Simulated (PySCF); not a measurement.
C4H11Si, doublet, at a GFN2-xTB geometry, atoms displaced at random by about 0.08 Å a coordinate.

PySCF was given this input:
```python
from pyscf import gto, scf

mol = gto.Mole()
mol.atom = '''
    C    -0.92384968   -0.10897181    1.76469076
    Si   -0.17883884   -0.08370936    0.08242319
    C     0.20487444    1.79447241   -0.57183921
    C    -1.00304566   -1.07151024   -1.31192896
    C     1.79778044   -0.66242147    0.20001450
    H    -0.52300941    0.20027014    2.59083803
    H    -1.93693205   -0.56348412    1.53761005
    H     0.39564348    2.42781716    0.33854178
    H     0.43615041    1.97042857   -1.48027566
    H    -1.03869299    2.28409505   -0.62514714
    H    -0.62805215   -1.06544962   -2.24064707
    H    -1.07129266   -2.06578465   -1.02953118
    H    -2.00757124   -0.64640674   -1.35012079
    H     2.25730660   -0.05951904    0.96912868
    H     1.77224292   -1.74925330    0.45995470
    H     2.30266371   -0.60821951   -0.84104256
'''
mol.basis = 'sto-3g'
mol.spin = 1
mol.verbose = 3
mol.build()

mf = scf.UHF(mol)
mf.kernel()
g = mf.nuc_grad_method()
grad = g.kernel()
```

Q: Estimate the <S^2> that PySCF with HF/STO-3G, gradient returns for this input.

A: 0.769

Q: Give the total energy at the level HF/STO-3G, gradient.

A: -441.478102 Ha

Q: Predict the Mulliken (on the basis functions themselves) charges in atom order from HF/STO-3G, gradient.

A: C1 -0.31, Si2 0.84, C3 -0.33, C4 -0.40, C5 -0.31, H6 0.08, H7 0.05, H8 0.05, H9 0.08, H10 -0.04, H11 0.08, H12 0.06, H13 0.05, H14 0.04, H15 0.02, H16 0.03

Q: Estimate the nuclear repulsion energy that HF/STO-3G, gradient returns for this input.

A: 229.6488 Eh

These values belong to the state on which the SCF converged, which isn't shown to be the lowest.
